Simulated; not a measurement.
Harmonic frequencies (cm⁻¹) at PBE0-D4/def2-TZVP from the program: 213, 254, 272, 326, 363, 392, 414, 448, 725, 777, 801, 830, 877, 914, 936, 971, 1575, 1582, 2231, 3608, 3612, 3702, 3710, 3912.

Each molecule was computed in one conformer, which needn't be the lowest.

Question: Which molecule is it?
A. `N[SiH](N)O`
B. `N[SiH](N)Cl`
C. `CC[Si](F)(F)Cl`
D. `O[Si]([SiH3])(Cl)Cl`

Answer: A.

Wall-clock times of runs on species here: PBE0-D4/def2-TZVP vibrational analysis (4 runs), 1.8 to 3.8 min each. They ran on 2 to 4 threads of Arm Neoverse V1 or Intel Xeon at 2.6 GHz (where recorded). Some shared hosts; development build.
